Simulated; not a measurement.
Species: Md84+. Configuration: [Ne] 3s2 3p5.

All-electron calculation, Dirac Kohn-Sham, PBE, spin-unpolarised, spherical densities, point nucleus; open shells are shared between the two j in proportion to 2j + 1. Program: a radial shooting solver on a logarithmic mesh with Libxc functionals.

Energy parts (hartree):
| part | energy |
|---|---|
| total | -26335.4318 |
| kinetic | 36800.5495 |
| electron-nucleus | -65001.5642 |
| Hartree | 2139.0077 |
| exchange-correlation | -273.4247 |

Orbitals (lengths in bohr, moments of r in powers of bohr; r(90%) holds 90 % of the orbital's charge):
orbital,occ.,eigenvalue (hartree),r(90%)
1s1/2,2,-5672.793,0.0221
2s1/2,2,-1330.037,0.0768
2p1/2,2,-1298.114,0.0659
2p3/2,4,-1067.590,0.0807
3s1/2,2,-524.4183,0.177
3p1/2,1.66667,-512.6253,0.169
3p3/2,3.33333,-450.2865,0.192

The highest occupied level is 3p3/2 at -12252.9 eV. For comparison, the ionisation energy in NIST's Atomic Spectra Database is 12310 eV (theoretical). In exact Kohn-Sham theory the highest level is minus the ionisation energy, but local and semilocal functionals leave it too shallow, through self-interaction and a potential that decays too fast; potentials with the right tail come closer. The density falls to 0.001 e/bohr^3 at r = 0.41 bohr.

Beside tabulated values, note that spin-unpolarised runs miss the spin-polarisation part of the exchange energy of open shells.

Cost: the calculation behind this took 0.05 s (wall time) on one thread (processor not recorded).
